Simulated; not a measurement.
Starting geometry of a relaxation: In2(CH3)2, start arrangement: linear.

```xyz
10

In     0.0000     0.0000    -1.4200
In     0.0000     0.0000     1.4200
C      0.0000     0.0000    -3.6000
H      1.0275     0.0000    -3.9638
H     -0.5137    -0.8898    -3.9638
H     -0.5137     0.8898    -3.9638
C      0.0000     0.0000     3.6000
H     -1.0275     0.0000     3.9638
H      0.5137    -0.8898     3.9638
H      0.5137     0.8898     3.9638
```
Charge 0, spin multiplicity 1.

Where does a relaxation with PBE0-D3(BJ)/def2-TZVP with def2 ECPs, restricted as run take it?

After 15 energy evaluations the energy has fallen by 45.4 kcal/mol and the network of the start is kept, and the end is three-dimensional, 9 bonds (2 C with 4 neighbours, 2 In with 2 neighbours), SMILES [CH3][In][In][CH3]. The end point (C2h): minimum.

Final geometry:
```xyz
10

In    -0.4328    -0.7867    -1.2033
In     0.4328     0.7867     1.2033
C     -0.0381    -0.0648    -3.2546
H      1.0376     0.0481    -3.4185
H     -0.4315    -0.7656    -3.9948
H     -0.5080     0.9102    -3.4129
C      0.0381     0.0648     3.2546
H     -1.0376    -0.0481     3.4185
H      0.5080    -0.9102     3.4129
H      0.4315     0.7656     3.9948
```

Another start of this set ends 1.90 kcal/mol lower at this level ([CH3][In]([CH3])[In]; Cs). Spin–orbit coupling is left out, which matters for heavy atoms. Bonds are judged by distance (1.2 times the sum of covalent radii, 1.32 for bridging hydrogen, 1.5 where pieces are held stiffly; atoms across a flat four-ring of two O, N, S or halogen bridges, and doubly bridged s-block atoms, are not joined).
